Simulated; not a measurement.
Reactions of C4H7FS (`C=CC(C)(F)S`).

Gas-phase electronic energies from the program, PBE0-D4/def2-TZVP geometries. CCSD(T)/CBS adds triple-zeta CCSD(T) − MP2 to the extrapolated MP2 energy (def2 sets, frozen cores). This one scheme is used for every species, atoms too. No spin–orbit coupling; open shells (•) take unrestricted orbitals. Spin–orbit coupling would lower the free atoms: a little for C, F, S. Bonds to Ge, Zn are less sure, by a few kJ/mol each and by 10 to 20 or more in all where they break to atoms, as the def2 sets lack core-valence functions. Scalar relativity is left out up to krypton. Each species was taken in one conformer, which may not be the lowest.

```json
{"reaction": "`C=CC(C)(F)S` + `BNCC` → `BN(C)CC` + `C=CC(F)S`", "CCSD(T)/CBS(def2) (kcal/mol)": "11.3"}
{"reaction": "`C=CC(C)(F)S` + HCl → `C=CC(C)(F)Cl` + H₂S", "CCSD(T)/CBS(def2) (kcal/mol)": "2.2"}
{"reaction": "`C=CC(C)(F)S` → 4 C• + F• + 7 H• + S•", "CCSD(T)/CBS(def2) (kcal/mol)": "1224.9"}
{"reaction": "`C=CC(C)(F)S` + H₂ → `C=CC(C)S` + H–F", "CCSD(T)/CBS(def2) (kcal/mol)": "-20.6"}
{"reaction": "`C=CC(C)(F)S` → `C=CCC(F)S`", "CCSD(T)/CBS(def2) (kcal/mol)": "?"}
{"reaction": "`C=CC(C)(F)S` + `[NH2][GeH2][F]` → `C=C[NH][GeH2][F]` + `CC(F)S`", "CCSD(T)/CBS(def2) (kcal/mol)": "6.2"}
{"reaction": "`C=CC(C)(F)S` + `O[CH2][ZnH]` → `CO[CH2][ZnH]` + `C=CC(F)S`", "CCSD(T)/CBS(def2) (kcal/mol)": "11.6"}
{"reaction": "`C=CC(C)(F)S` + H₂ → `C=CC(F)S` + CH₄", "CCSD(T)/CBS(def2) (kcal/mol)": "?"}
{"reaction": "`C=CC(C)(F)S` + H₂ → `CC(F)S` + `C=C`", "CCSD(T)/CBS(def2) (kcal/mol)": "-8.5"}
{"reaction": "`C=CC(C)(F)S` + `F[Si](F)(F)S` → `C=CS[Si](F)(F)F` + `CC(F)S`", "CCSD(T)/CBS(def2) (kcal/mol)": "?"}
```

Problem. Fill in the missing values. (Best estimate.)

Solution. Computed: `C=CC(C)(F)S` → `C=CCC(F)S`: +4.4 kcal/mol; `C=CC(C)(F)S` + H₂ → `C=CC(F)S` + CH₄: -11.5 kcal/mol; `C=CC(C)(F)S` + `F[Si](F)(F)S` → `C=CS[Si](F)(F)F` + `CC(F)S`: +6.3 kcal/mol.

Largest T1 diagnostic: 0.014, for `O[CH2][ZnH]`.

Wall-clock times of runs on species here (2 to 15 atoms): PBE0-D4/def2-TZVP relaxation (20 runs), 0.15 to 79 s each on 2 to 4 threads, plus one NVIDIA H100 GPU for 3 of the runs; PBE0-D4/def2-TZVP vibrational analysis (13 runs), 0.15 s to 17 min each on 2 to 4 threads. They ran on various AMD EPYC, Arm Neoverse and Intel Xeon processors (where recorded). Some hosts and some GPUs were shared, and the program was a development build.
